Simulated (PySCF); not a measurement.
Match the calculated data to a structure.

All candidates are C8H16.

- Rotational structure: rotational constants A, B, C: 4.162, 1.337, 1.094 GHz [GFN2-xTB]
- Dipole: 0.00 D [PBE0/pcSseg-1]
- 1H NMR: chemical shifts (computed TMS as zero) by class: 1.71 (4 H), 1.09 (2 H), 0.96 (6 H), 0.88 (4 H) ppm [GIAO PBE0/pcSseg-1]
- 13C NMR: chemical shifts (computed TMS as zero) by class: 39.0 (4 C), 36.6 (2 C), 25.2 (2 C) ppm [GIAO PBE0/pcSseg-1]

The electronic properties come from PySCF, for the isolated species, density fitting. Levels stand in brackets. Isolated species at its GFN2-xTB geometry (one conformer only). Each NMR value is the plain mean over a class of atoms that symmetry, rotation or inversion makes alike.

Question: Which candidate is it?
A. `C=CC[C@@H](C)C(C)C` (4,5-dimethyl-1-hexene)
B. `C[C@@H]1CCCC[C@H]1C` (trans-1,2-dimethylcyclohexane)
C. `C=C[C@H](C)CCCC` (3-methyl-1-heptene)
D. `CC(C)=C(C)C(C)C` (2,3,4-trimethyl-2-pentene)
E. `C[C@H]1CC[C@H](C)CC1` (trans-1,4-dimethylcyclohexane)

Answer: E. It is `C[C@H]1CC[C@H](C)CC1`. Numbering: `[CH3:1][C@H:2]1[CH2:3][CH2:4][C@H:5]([CH3:6])[CH2:7][CH2:8]1`. Its formula, C8H16, gives 1 degree of unsaturation: 1 ring and 0 π bonds in the structure found. 8 carbons fall into 3 classes; from least to most shielded: ring CH2 carbon [C3/C4/C7/C8] (39.0 ppm, 4 C), sp3 CH carbon [C2/C5] (36.6 ppm, 2 C), methyl carbon [C1/C6] (25.2 ppm, 2 C). Hydrogen classes from least to most shielded: 4 H on 4 ring CH2 carbons, C3/C4/C7/C8 (1.71 ppm), 2 H on 2 sp3 CH carbons, C2/C5 (1.09 ppm), 6 H on 2 methyl carbons, C1/C6 (0.96 ppm), 4 H on 4 ring CH2 carbons, C3/C4/C7/C8 (0.88 ppm). The vanishing dipole is forced by symmetry. The optimised geometry has point group C2h and is an asymmetric top.

The others, at the same levels:
- `C=C[C@H](C)CCCC` fails: it has 8 carbon classes against 3; its computed 13C shifts are 155.1 (1 C), 120.7 (1 C), 46.6 (1 C), 41.9 (1 C), 36.9 (1 C), 28.5 (1 C), 25.2 (1 C), 17.3 (1 C) ppm, 1H shifts are 5.81 (1 H), 5.35 (1 H), 5.24 (1 H), 1.92 (1 H), 1.44 (1 H), 1.35 (1 H), 1.30 (1 H), 1.23 (1 H), 1.10 (3 H), 1.03 (1 H), 1.03 (3 H), 0.94 (1 H) ppm and rotational constant A is 3.279 GHz (against 4.162 GHz).
- `CC(C)=C(C)C(C)C` fails: it has 7 carbon classes against 3; its computed 13C shifts are 142.4 (1 C), 130.4 (1 C), 34.9 (1 C), 24.2 (1 C), 22.7 (1 C), 21.7 (2 C), 14.9 (1 C) ppm, 1H shifts are 2.69 (1 H), 1.87 (3 H), 1.75 (3 H), 1.56 (3 H), 0.97 (6 H) ppm and rotational constant A is 2.790 GHz (against 4.162 GHz).
- `C=CC[C@@H](C)C(C)C` fails: it has 8 carbon classes against 3; its computed 13C shifts are 149.7 (1 C), 122.5 (1 C), 42.0 (1 C), 39.2 (1 C), 36.6 (1 C), 24.0 (1 C), 20.6 (1 C), 16.8 (1 C) ppm, 1H shifts are 5.99 (1 H), 5.40 (1 H), 5.33 (1 H), 2.39 (1 H), 1.54 (1 H), 1.43 (1 H), 1.25 (1 H), 1.05 (3 H), 0.98 (3 H), 0.81 (3 H) ppm and rotational constant A is 3.290 GHz (against 4.162 GHz).
- `C[C@@H]1CCCC[C@H]1C` fails: it has 4 carbon classes against 3; its computed 13C shifts are 42.9 (2 C), 39.7 (2 C), 31.2 (2 C), 22.8 (2 C) ppm, 1H shifts are 1.78 (2 H), 1.63 (2 H), 1.27 (2 H), 0.97 (6 H), 0.93 (2 H), 0.74 (2 H) ppm and rotational constant A is 2.656 GHz (against 4.162 GHz).

Each candidate is one conformer, not necessarily the lowest. Dipoles, sizes and rotational constants follow the conformer. The torsions of the flexible species, by atom-mapped SMILES:
- `[CH2:1]=[CH:2][C@H:3]([CH3:4])[CH2:5][CH2:6][CH2:7][CH3:8]`: C1–C2–C3–C4 -116°, C2–C3–C5–C6 -64°, C3–C5–C6–C7 -178°, C5–C6–C7–C8 179°
- `[CH3:1][C:2]([CH3:3])=[C:4]([CH3:5])[CH:6]([CH3:7])[CH3:8]`: C2–C4–C6–C7 104°
- `[CH2:1]=[CH:2][CH2:3][C@@H:4]([CH3:5])[CH:6]([CH3:7])[CH3:8]`: C1–C2–C3–C4 -124°, C2–C3–C4–C5 68°, C3–C4–C6–C7 -51°

The conformers of `C[C@H]1CC[C@H](C)CC1` and `C[C@@H]1CCCC[C@H]1C` aren't listed.

Run times: 5 timed runs behind this (PBE0/pcSseg-1 NMR shielding; inputs of 24 atoms) needed 34 to 70 s of wall time each (median 38 s), on one thread (processor not recorded).
